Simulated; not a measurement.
Species: the thorium ion Th4+. Configuration: [Xe] 4f14 5d9 6s2 6p6 5f1 (not the ground configuration). All-electron calculation, scalar-relativistic Kohn-Sham, PBE, spin-unpolarised, spherical densities, finite nucleus; Fermi nuclear charge, rms radius 5.7848 fm. Program: a radial shooting solver on a logarithmic mesh with Libxc functionals.

Normalised radial functions P(r) = r R(r), r in bohr:

r              5d
0.001343   0.0001
0.002086   0.0002
0.003213   0.0005
0.004988   0.0016
0.007746   0.0050
0.01203    0.0153
0.01867    0.0440
0.029      0.1149
0.04502    0.2550
0.06935    0.4270
0.1077     0.4210
0.1672    -0.0605
0.2596    -0.6471
0.4031    -0.2374
0.6259     0.9146
0.9718     1.1334
1.497      0.4753
2.324      0.0674
3.609      0.0022
5.603      0.0000

5d: eigenvalue -127.43 eV, 2 radial nodes at r = 0.161, 0.443 bohr, <r> = 0.921 bohr, 90 % of the charge inside 1.34 bohr.

Timing: the run behind this needed 0.17 s on one thread (processor not recorded).
